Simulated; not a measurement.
Program: an electronic-structure code. Geometries: PBE0-D4/def2-TZVP. ΔE: electronic, gas phase. CCSD(T)/CBS is the MP2 limit (def2-TZVPP, def2-QZVPP) plus CCSD(T) − MP2 in def2-TZVPP, frozen cores. Functionals use def2-TZVPP. One conformer a species, not always the lowest.

`CC(C)O[SiH](F)F` + `O[SiH2]O[SiH2]Cl` → `O[SiH2]O[SiH](F)F` + `CC(C)O[SiH2]Cl`  (redistribution)

`CC(C)O[SiH](F)F`:

Cartesian coordinates in Å:
```
C 1.544 -0.281 -0.059
C 0.182 0.259 -0.442
C -0.172 -0.022 -1.883
O -0.827 -0.343 0.373
Si -1.285 0.024 1.867
F -2.818 -0.334 2.003
F -1.124 1.582 2.123
H 1.570 -1.366 -0.189
H 1.783 -0.052 0.982
H 2.319 0.163 -0.687
H 0.160 1.342 -0.269
H -0.171 -1.098 -2.070
H 0.554 0.447 -2.551
H -1.163 0.369 -2.118
H -0.553 -0.690 2.921
```

`O[SiH2]O[SiH2]Cl`:

Z-matrix (Å, degrees):
```
Si
O 1 1.644
O 1 1.635 2 111.8
H 1 1.483 2 107.3 3 122.2
H 1 1.475 2 107.7 3 -116.5
Si 2 1.618 1 142.3 3 -35.3
H 3 0.959 1 118.0 2 68.5
Cl 6 2.064 2 109.5 1 -16.7
H 6 1.477 2 109.8 1 -134.3
H 6 1.477 2 110.8 1 101.2
```

`O[SiH2]O[SiH](F)F`:

```xyz
10

O    -1.558   -1.745    0.285
Si   -0.570   -0.687    1.042
O    -0.028    0.463    0.005
Si    1.030    1.065   -1.035
F     1.620    2.412   -0.456
F     2.247    0.070   -1.215
H    -2.447   -1.467    0.062
H    -1.287    0.038    2.116
H     0.572   -1.480    1.537
H     0.421    1.331   -2.340
```

`CC(C)O[SiH2]Cl`:

Z-matrix (Å, degrees):
```
C
C 1 1.512
H 1 1.092 2 110.5
H 1 1.093 2 110.0 3 119.8
H 1 1.091 2 110.8 3 -120.3
C 2 1.513 1 112.8 3 -59.5
O 2 1.431 1 108.0 3 -180.0
H 2 1.100 1 108.9 3 61.7
H 6 1.093 2 110.0 1 -59.9
H 6 1.091 2 110.8 1 -179.8
H 6 1.092 2 110.4 1 59.9
Si 7 1.623 2 124.3 1 -129.0
Cl 12 2.061 7 111.8 2 -67.2
H 12 1.475 7 107.0 2 174.5
H 12 1.483 7 111.2 2 50.4
```

```csv
species,ωB97M-V energy (Eh)
`CC(C)O[SiH](F)F`,-683.75461
`O[SiH2]O[SiH2]Cl`,-1192.83078
`O[SiH2]O[SiH](F)F`,-931.87243
`CC(C)O[SiH2]Cl`,-944.71419
```

Question: Work out ΔE.

Answer: ΔE = (-931.87243) + (-944.71419) − (-683.75461) − (-1192.83078) = -0.00123 Eh = -3.2 kJ/mol. CCSD(T)/CBS gives -4.4 kJ/mol.

Largest T1 diagnostic among the species: 0.012.

Wall-clock times of runs on species here (10 to 15 atoms): PBE0-D4/def2-TZVPP single point (4 runs), 2.7 to 9.5 s each on 2 to 4 threads, plus one NVIDIA H100 GPU for 2 of the runs; wB97M-V/def2-TZVPP single point (4 runs), 4 to 15 s each on 2 to 4 threads, plus one NVIDIA H100 GPU for 2 of the runs; CCSD(T)/def2-TZVPP single point (4 runs), 10 s to 2.7 min each on 2 to 4 threads, plus one NVIDIA H100 GPU for 2 of the runs; PBE0-D4/def2-TZVP vibrational analysis, 2.3 min on 4 threads. They ran on AMD EPYC 7R13 or Intel Xeon at 2.8 GHz (where recorded). Some hosts and some GPUs were shared, so the times are rough. The program was a development build.
